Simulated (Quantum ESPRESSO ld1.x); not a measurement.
The numbers below are computed, except where a source is named.
All-electron atom: Ac XL in [Kr] 4d10 4f4. Level of theory: Dirac Kohn-Sham, PW91, spin-unpolarised, spherical densities, point nucleus; open shells are shared between the two j in proportion to 2j + 1 (ld1.x of Quantum ESPRESSO 7.5).

Unscreened Slater integrals over Kohn-Sham orbitals (eV). Large and small components are both included.

F0(4f7/2,4f7/2): 75.772
F2(4f7/2,4f7/2): 40.460
F4(4f7/2,4f7/2): 26.488
F6(4f7/2,4f7/2): 19.409
F0(4f7/2,4f5/2): 76.185
F2(4f7/2,4f5/2): 40.609
F4(4f7/2,4f5/2): 26.570
G2(4f7/2,4f5/2): 40.208
G4(4f7/2,4f5/2): 26.318
G6(4f7/2,4f5/2): 19.283
F0(4f7/2,4d5/2): 72.203
F2(4f7/2,4d5/2): 35.992
F4(4f7/2,4d5/2): 23.370
G1(4f7/2,4d5/2): 36.818
G3(4f7/2,4d5/2): 25.432
G5(4f7/2,4d5/2): 18.696
F0(4f7/2,4d3/2): 73.154
F2(4f7/2,4d3/2): 36.651
G3(4f7/2,4d3/2): 26.144
G5(4f7/2,4d3/2): 19.158
F0(4f5/2,4f5/2): 76.608
F2(4f5/2,4f5/2): 40.772
F4(4f5/2,4f5/2): 26.661
F0(4f5/2,4d5/2): 72.552
F2(4f5/2,4d5/2): 35.978
F4(4f5/2,4d5/2): 23.301
G1(4f5/2,4d5/2): 36.436
G3(4f5/2,4d5/2): 25.178
G5(4f5/2,4d5/2): 18.511
F0(4f5/2,4d3/2): 73.519
F2(4f5/2,4d3/2): 36.657
G1(4f5/2,4d3/2): 38.144
G3(4f5/2,4d3/2): 26.169
F0(4d5/2,4d5/2): 70.291
F2(4d5/2,4d5/2): 35.807
F4(4d5/2,4d5/2): 24.334
F0(4d5/2,4d3/2): 71.123
F2(4d5/2,4d3/2): 36.132
G2(4d5/2,4d3/2): 35.870
G4(4d5/2,4d3/2): 24.387
F0(4d3/2,4d3/2): 71.999
F2(4d3/2,4d3/2): 36.535

Cost: the calculation behind this took 1.5 s (wall time) on one thread (processor not recorded).
